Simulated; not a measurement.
Program: an electronic-structure code.

Input:

```yaml
crystal:
  periodic: [false, false, false]
  atoms:
    - { symbol: B, position_ang: [0.0, 0.0, 0.0] }
    - { symbol: F, position_ang: [0.0, 0.0, 1.67] }
    - { symbol: F, position_ang: [1.1431, 0.0, -0.66] }
    - { symbol: F, position_ang: [-1.1431, 0.0, -0.66] }
    - { symbol: O, position_ang: [0.0715, -1.6212, 0.5392] }
    - { symbol: Si, position_ang: [-0.6985, -2.9178, -0.2012] }
    - { symbol: H, position_ang: [0.2063, -4.0629, -0.2427] }
    - { symbol: H, position_ang: [-1.8953, -3.2713, 0.5566] }
    - { symbol: H, position_ang: [-1.0766, -2.5477, -1.562] }
    - { symbol: H, position_ang: [0.0453, -1.0266, 1.5024] }
basis:
  gaussian: { orbitals: def2-SVP }
hamiltonian:
  xc: pbe0
  dispersion: d4
neb:
  order_check: false
  images: 5
  f_tol: 0.05
  max_iterations: 60
  final_atoms:
    - { symbol: B, position_ang: [0.0, 0.0, 0.0] }
    - { symbol: F, position_ang: [0.0, 0.0, 1.67] }
    - { symbol: F, position_ang: [1.1431, 0.0, -0.66] }
    - { symbol: F, position_ang: [-1.1431, 0.0, -0.66] }
    - { symbol: O, position_ang: [0.0715, -1.6212, 0.5392] }
    - { symbol: Si, position_ang: [-0.6985, -2.9178, -0.2012] }
    - { symbol: H, position_ang: [0.2063, -4.0629, -0.2427] }
    - { symbol: H, position_ang: [-1.8953, -3.2713, 0.5566] }
    - { symbol: H, position_ang: [-1.0766, -2.5477, -1.562] }
    - { symbol: H, position_ang: [0.0453, -1.0266, 1.5024] }
  initial_path:
    images:
      - { positions_ang: [[0.0, 0.0, 0.0], [0.0, 0.0, 1.67], [1.1431, 0.0, -0.66], [-1.1431, 0.0, -0.66], [0.0715, -1.6212, 0.5392], [-0.6985, -2.9178, -0.2012], [0.2063, -4.0629, -0.2427], [-1.8953, -3.2713, 0.5566], [-1.0766, -2.5477, -1.562], [0.0453, -1.0266, 1.5024]] }
      - { positions_ang: [[0.0, 0.0, 0.0], [0.0, 0.0, 1.67], [1.1431, 0.0, -0.66], [-1.1431, 0.0, -0.66], [0.0715, -1.6212, 0.5392], [-0.6985, -2.9178, -0.2012], [0.2063, -4.0629, -0.2427], [-1.8953, -3.2713, 0.5566], [-1.0766, -2.5477, -1.562], [0.0453, -1.0266, 1.5024]] }
      - { positions_ang: [[0.0, 0.0, 0.0], [0.0, 0.0, 1.67], [1.1431, 0.0, -0.66], [-1.1431, 0.0, -0.66], [0.0715, -1.6212, 0.5392], [-0.6985, -2.9178, -0.2012], [0.2063, -4.0629, -0.2427], [-1.8953, -3.2713, 0.5566], [-1.0766, -2.5477, -1.562], [0.0453, -1.0266, 1.5024]] }
      - { positions_ang: [[0.0, 0.0, 0.0], [0.0, 0.0, 1.67], [1.1431, 0.0, -0.66], [-1.1431, 0.0, -0.66], [0.0715, -1.6212, 0.5392], [-0.6985, -2.9178, -0.2012], [0.2063, -4.0629, -0.2427], [-1.8953, -3.2713, 0.5566], [-1.0766, -2.5477, -1.562], [0.0453, -1.0266, 1.5024]] }
      - { positions_ang: [[0.0, 0.0, 0.0], [0.0, 0.0, 1.67], [1.1431, 0.0, -0.66], [-1.1431, 0.0, -0.66], [0.0715, -1.6212, 0.5392], [-0.6985, -2.9178, -0.2012], [0.2063, -4.0629, -0.2427], [-1.8953, -3.2713, 0.5566], [-1.0766, -2.5477, -1.562], [0.0453, -1.0266, 1.5024]] }
      - { positions_ang: [[0.0, 0.0, 0.0], [0.0, 0.0, 1.67], [1.1431, 0.0, -0.66], [-1.1431, 0.0, -0.66], [0.0715, -1.6212, 0.5392], [-0.6985, -2.9178, -0.2012], [0.2063, -4.0629, -0.2427], [-1.8953, -3.2713, 0.5566], [-1.0766, -2.5477, -1.562], [0.0453, -1.0266, 1.5024]] }
      - { positions_ang: [[0.0, 0.0, 0.0], [0.0, 0.0, 1.67], [1.1431, 0.0, -0.66], [-1.1431, 0.0, -0.66], [0.0715, -1.6212, 0.5392], [-0.6985, -2.9178, -0.2012], [0.2063, -4.0629, -0.2427], [-1.8953, -3.2713, 0.5566], [-1.0766, -2.5477, -1.562], [0.0453, -1.0266, 1.5024]] }
```

Command:

```bash
$ dft run input.yaml --threads 4 --pin off --max-ram 5120MiB --backend cpu --events-out ev --progress --plain --runs-dir out
```

**Question.** What happens?

**Answer.** The input was rejected before any iteration.

```
Error: invalid value for `neb.final_atoms`: is identical to crystal.atoms — the two endpoints must differ for a path to exist
```
